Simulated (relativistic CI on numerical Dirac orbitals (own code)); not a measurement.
## Sensitivity of the levels of Hs¹⁸⁺ to α and to the nuclear radius

Computed by Dirac-Coulomb-Breit CI, orbitals from a KLI potential per configuration, derivatives by finite differences, unscaled Slater integrals, QED left out (own radial code, finite nucleus).

Configurations in the expansion (outside the closed core [Xe] 4f14 5d10 6p6): 5f⁴6s², 5f⁶, 5f⁵6s, 5f³6s²7s, 5f²6s²7s². Levels of other configurations are missing.

With x = (α/α₀)² − 1 an excitation energy changes as ω = ω₀ + qx; K = 2q/ω₀ is the relative enhancement. Terms are leading LS components, so labels can repeat. The field-shift factor is F = δν/δ⟨r²⟩ for the transition from the lowest level.

Lowest level 5f⁴6s² ⁵I4.

| Level | ω₀ (cm⁻¹) | q (cm⁻¹) | F (GHz/fm²) |
| --- | --- | --- | --- |
| 5f⁴6s² ³F2 | 21782.1 | -4775 | 1.42 |
| 5f⁴6s² ⁵I5 | 33816.5 | 37800 | 18.8 |
| 5f⁴6s² ⁵I4 | 48129.4 | 31330 | 18.6 |
| 5f⁴6s² ⁵I6 | 50271.2 | 42510 | 23.1 |
| 5f⁴6s² ⁵F1 | 50551.1 | 34710 | 20.2 |
| 5f⁴6s² ³K7 | 56073.4 | 37920 | 22.4 |
| 5f⁴6s² ³G3 | 56966.9 | 34620 | 21 |
| 5f⁴6s² ⁵G2 | 58185.3 | 34150 | 21.1 |
| 5f⁴6s² ³M8 | 59757.5 | 35180 | 22 |
| 5f⁴6s² ⁵G3 | 60547.5 | 34630 | 21.4 |
| 5f⁴6s² ³P0 | 62178.8 | -1389 | 4.51 |
| 5f⁴6s² ³P2 | 64201.5 | 37890 | 23.1 |
| 5f⁴6s² ³G5 | 72271.0 | 38600 | 24.8 |

At this charge energies of transitions that change n are usually good to better than 1 %, and those within a shell (Δn = 0) to a few per cent. Terms inside the open d or f shell come out 10 to 20 % too wide with unscaled integrals.

Which transition from the lowest level has the largest |K|?

5f⁴6s² ⁵I5 at 33816.5 cm⁻¹, K = 2.24.
